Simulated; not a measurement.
Values are calculated unless marked as measured or tabulated.
Species: the lawrencium ion Lr4+. Configuration: [Rn] 5f13. Level of theory: scalar-relativistic Kohn-Sham, PBE, spin-polarised, spherical densities, finite nucleus; open shells are filled with parallel spins first (spin-orbit coupling, left out, can overturn this in heavy ions); Fermi nuclear charge, rms radius 5.95 fm (estimated from 0.836 A^(1/3) + 0.57 fm) (a radial shooting solver on a logarithmic mesh with Libxc functionals).

Radial electron density D(r) = 4 pi r^2 rho(r):

r (bohr),D(r) (e/bohr),spin D(r)
0.0005617,20.74,-0.00000488
0.0006486,24.74,-0.00000579
0.0007491,29.41,-0.00000684
0.0008721,35.13,-0.00000811
0.001007,41.40,-0.00000947
0.001163,48.54,-0.0000110
0.001343,56.60,-0.0000127
0.001551,65.59,-0.0000145
0.001792,75.46,-0.0000164
0.002086,86.71,-0.0000185
0.002409,97.97,-0.0000204
0.002782,109.5,-0.0000222
0.003213,120.9,-0.0000238
0.00371,131.7,-0.0000250
0.004285,141.1,-0.0000258
0.004988,149.0,-0.0000262
0.005761,153.8,-0.0000262
0.006653,155.4,-0.0000263
0.007684,153.9,-0.0000271
0.008874,149.5,-0.0000298
0.01025,143.5,-0.0000360
0.01184,137.5,-0.0000477
0.01378,133.8,-0.0000690
0.01591,135.2,-0.000100
0.01838,143.3,-0.000143
0.02122,157.9,-0.000199
0.02451,176.8,-0.000261
0.02831,195.3,-0.000313
0.03295,208.0,-0.000308
0.03806,208.6,-0.000121
0.04395,197.8,0.000532
0.05076,181.0,0.00228
0.05862,168.1,0.00640
0.0677,167.9,0.0152
0.07882,182.7,0.0335
0.09102,200.4,0.0643
0.1051,205.9,0.113
0.1214,190.3,0.180
0.1402,161.2,0.260
0.1619,138.4,0.333
0.1885,136.9,0.372
0.2177,150.2,0.342
0.2514,155.5,0.239
0.2904,137.8,0.0989
0.3353,103.5,0.00138
0.3873,72.75,0.0373
0.4473,58.62,0.255
0.5207,57.40,0.636
0.6013,56.85,1.01
0.6945,50.49,1.25
0.802,40.39,1.28
0.9262,30.77,1.12
1.07,23.29,0.856
1.245,17.01,0.556
1.438,11.77,0.320
1.661,7.241,0.157
1.918,3.820,0.0643
2.215,1.686,0.0212
2.558,0.6083,0.00536
2.978,0.1611,0.000835
3.44,0.03448,0.0000681
3.972,0.005370,-0.00000590
4.588,0.0005853,-0.00000243

D(r) has 5 maxima, at r = 0.00665, 0.0357, 0.102, 0.244, 0.555 bohr, and minima at 0.0143, 0.0630, 0.175, 0.488 bohr, inside which lie 1.81, 10.64, 30.20, 63.30 electrons.

Timing: the run behind this took 0.36 s of wall time on one thread (processor not recorded).
